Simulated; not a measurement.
Consider the formal exchange of groups at the Si–F bond: `F[SiH2]N[SiH2]F` + CH₄ → `C[SiH2]N[SiH2]F` + H–F.

Calculated with an electronic-structure code (gas phase, PBE0-D4/def2-TZVP geometries, no zero-point term in ΔE). CCSD(T)/CBS is the MP2 limit (def2-TZVPP, def2-QZVPP) plus CCSD(T) − MP2 in def2-TZVPP, frozen cores. This one scheme is used for every species. Functionals use def2-TZVPP. One conformer a species, not always the lowest.

| level | ΔE (kcal/mol) | difference from CCSD(T)/CBS |
| --- | --- | --- |
| r2SCAN-D4 | 37.4 | 1.3 |
| ωB97X-V | 37.0 | 0.9 |
| ωB97M-V | 36.9 | 0.8 |
| PBE | 35.2 | -0.9 |
| r2SCAN | 37.8 | 1.7 |
| HF/def2-TZVPP | 41.9 | 5.8 |
| MP2/def2-TZVPP | 36.4 | 0.3 |
| CCSD/def2-TZVPP | 37.0 | 0.9 |
| CCSD(T)/def2-TZVPP | 36.4 | 0.3 |
| CCSD/CBS(def2) | 36.7 | 0.6 |
| CCSD(T)/CBS | 36.1 | 0 |

Largest T1 diagnostic among the species: 0.012.

In def2-TZVPP, CCSD(T) changes the Hartree–Fock value by −5.5 kcal/mol (the triples alone add −0.6 kcal/mol) and MP2 changes it by −5.5 kcal/mol. The D4 term adds −1.7 kcal/mol with B3LYP and −0.9 kcal/mol with PBE0; it sums over pairs of atoms, weighted by their polarisabilities, and B3LYP, whose exchange is more repulsive, gets the larger term.

CCSD(T)/CBS has its own doubt, a few kJ/mol and more with outer-core shells, so smaller differences from it don't rank the levels.

B3LYP here is the variant with VWN-RPA as its local correlation; programs differ in this.

Wall times of runs on species here (2 to 13 atoms): B97M-V/def2-TZVPP single point (3 runs), 0.45 to 4.4 s each; PBE0-D4/def2-TZVP vibrational analysis (3 runs), 1.2 s to 1.8 min each; wB97M-V/def2-TZVPP single point (4 runs), 0.55 to 12 s each; CCSD(T)/def2-TZVPP single point (4 runs), 0.25 s to 2.6 min each. They ran on 2 to 4 threads of Arm Neoverse V2 or Intel Xeon Platinum 8581C (where recorded). Some hosts were shared, and the program was a development build.
